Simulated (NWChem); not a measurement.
Molecule: C$_{2}$H$_{3}$FO$_{2}$Si; SMILES O1[SiH2][C@H](C1=O)F

```xyz
9

O     -1.1984     1.7316    -0.1102
C     -0.6890     0.6766     0.0729
O     -1.2990    -0.5438    -0.0261
Si     0.1738    -1.4486    -0.0827
C      0.7604     0.2915     0.4268
F      1.7269     1.0066    -0.1928
H      0.5075    -1.9095    -1.4529
H      0.1918    -2.5497     0.9125
H      0.8754     0.3692     1.5250
```
Atoms are numbered in this order, from 1.

Program: NWChem. Geometry: optimised at PBE0/def2-SVP.

Problem. What does the run give for PBE/def2-SVP? Quantities: highest occupied level (eV); orbital gap (eV); dipole (D).

Solution. 
```json
{
 "highest occupied level (eV)": "-6.50",
 "orbital gap (eV)": "4.98",
 "dipole (D)": "3.73"
}
```
